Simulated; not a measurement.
The radium ion Ra5+, 83 electrons, occupied as [Hg] 6p3.

Method: non-relativistic Kohn-Sham, PBE, spin-unpolarised, spherical densities, point nucleus; relativity is left out, which matters for an element this heavy; computed with a radial shooting solver on a logarithmic mesh with Libxc functionals.

Energy parts (eV):
total: -628387.85
kinetic: 628257.71
electron-nucleus: -1487640.94
Hartree: 241978.94
exchange-correlation: -10983.55

Orbitals (lengths in bohr, moments of r in powers of bohr):
| orbital | occ. | eigenvalue (eV) | <r> | <r^2> |
|---|---|---|---|---|
| 1s | 2 | -91612.23 | 0.01719 | 0.0003947 |
| 2s | 2 | -15761.16 | 0.07207 | 0.006084 |
| 2p | 6 | -15223.97 | 0.06081 | 0.004473 |
| 3s | 2 | -3932.590 | 0.1801 | 0.03695 |
| 3p | 6 | -3672.702 | 0.1711 | 0.03379 |
| 3d | 10 | -3187.382 | 0.1485 | 0.02569 |
| 4s | 2 | -990.3158 | 0.3880 | 0.1693 |
| 4p | 6 | -872.6338 | 0.3885 | 0.1709 |
| 4d | 10 | -654.0116 | 0.3873 | 0.1724 |
| 4f | 14 | -353.4449 | 0.3804 | 0.1700 |
| 5s | 2 | -243.3248 | 0.8195 | 0.7494 |
| 5p | 6 | -199.8191 | 0.8607 | 0.8303 |
| 5d | 10 | -125.1758 | 0.9778 | 1.084 |
| 6s | 2 | -72.7613 | 1.771 | 3.479 |
| 6p | 3 | -59.9835 | 1.943 | 4.192 |

The highest occupied level is 6p at -59.984 eV. The density falls to 0.001 e/bohr^3 at r = 3.49 bohr.

Timing: the run behind this took 0.12 s of wall time on one thread (processor not recorded).
